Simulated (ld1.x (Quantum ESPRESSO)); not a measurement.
Scattering properties, PAW potential for Am

ld1.x (Quantum ESPRESSO) 7.5 input, shortened:

```
&input
   title='Am', zed=95., rel=0, dft='PBE', iswitch=3,
   config='[Rn] 5f7 6d0 7s2 7p0'
 /
 &inputp
   pseudotype=3, lpaw=.true., tm=.true., lloc=-1, rcloc=2.70,
   nlcc=.true., new_core_ps=.true., rcore=1.70,
   which_augfun='GAUSS', rmatch_augfun=1.25
 /
8
6S  1  0   2.00   0.00  2.85  3.15  0.0
7S  2  0   2.00   0.00  2.85  3.15  0.0
6P  2  1   6.00   0.00  2.75  3.65  0.0
7P  3  1   0.00   0.00  2.75  3.65  0.0
6D  3  2   0.00   0.00  2.65  3.00  0.0
6D  3  2   0.00   2.15  2.65  3.00  0.0
5F  4  3   7.00   0.00  1.30  1.75  0.0
5F  4  3   0.00  -0.35  1.30  1.75  0.0
 &test
   configts(1)='5f7 6s2 6p6 6d0 7s2 7p0'
 /
```

The phase is arctan(r·u′/u) with u = r·R(r), unwrapped; energies in Ry, scanned from -5 to 5 Ry. A pole is an energy at which the radial function vanishes at the test radius. The pseudo phase is shifted by a multiple of π to meet the all-electron one at the reference energy, and phase errors are pseudo minus all-electron; the curves can meet again beyond the range given. Levels narrower than the energy grid can be missing from the lists of poles.

```tsv
channel	radius (bohr)	reference energy (Ry)	poles, all-electron	poles, pseudo	unbroken range about the reference energy with phases within 0.05 rad	phase error 1 Ry above the reference energy (rad)
s	3.96	-0.24	-2.62, 1.00	-2.62, 1.00	below 2.5	+0.001
p	3.96	-0.10	-1.54, 1.66	-1.54, -1.03, 1.28	-0.8 to 0.1	-0.082
d	3.96	-0.19	0.10, 3.07	0.10, 3.09	below 4.6	+0.003
f	3.96	-0.68	-0.67, 1.93	-0.67, 1.93	below 3.1	+0.000
```

The ghost test of this file was not conclusive. Its overlap operator is not positive definite in a basis up to 400 Ry (lowest eigenvalue p -0.58, d -0.21), so the file is unfit for use: the generalised eigenproblem breaks down once the basis is large enough, and its test numbers describe a broken file.

Phases in the d channel:

| E (Ry) | all-electron | pseudo |
| --- | --- | --- |
| -5.00 | 1.457 | 1.457 |
| -4.74 | 1.453 | 1.454 |
| -4.48 | 1.450 | 1.450 |
| -4.22 | 1.446 | 1.446 |
| -3.96 | 1.442 | 1.442 |
| -3.70 | 1.437 | 1.437 |
| -3.44 | 1.432 | 1.432 |
| -3.18 | 1.426 | 1.426 |
| -2.92 | 1.420 | 1.420 |
| -2.66 | 1.412 | 1.412 |
| -2.40 | 1.403 | 1.403 |
| -2.14 | 1.392 | 1.392 |
| -1.88 | 1.379 | 1.379 |
| -1.62 | 1.361 | 1.362 |
| -1.36 | 1.338 | 1.338 |
| -1.10 | 1.304 | 1.304 |
| -0.84 | 1.246 | 1.246 |
| -0.58 | 1.111 | 1.112 |
| -0.32 | 0.374 | 0.375 |
| -0.06 | -1.379 | -1.379 |
| 0.20 | -1.638 | -1.637 |
| 0.46 | -1.756 | -1.754 |
| 0.72 | -1.874 | -1.871 |
| 0.98 | -2.076 | -2.071 |
| 1.24 | -2.637 | -2.623 |
| 1.50 | -3.812 | -3.804 |
| 1.76 | -4.318 | -4.317 |
| 2.02 | -4.496 | -4.496 |
| 2.28 | -4.585 | -4.585 |
| 2.54 | -4.640 | -4.639 |
| 2.80 | -4.679 | -4.678 |
| 3.06 | -4.711 | -4.710 |
| 3.32 | -4.739 | -4.737 |
| 3.58 | -4.767 | -4.762 |
| 3.84 | -4.797 | -4.789 |
| 4.10 | -4.833 | -4.818 |
| 4.36 | -4.882 | -4.855 |
| 4.62 | -4.962 | -4.905 |
| 4.88 | -5.128 | -4.984 |

The run behind this needed 2.3 s of wall time on one thread (processor not recorded).
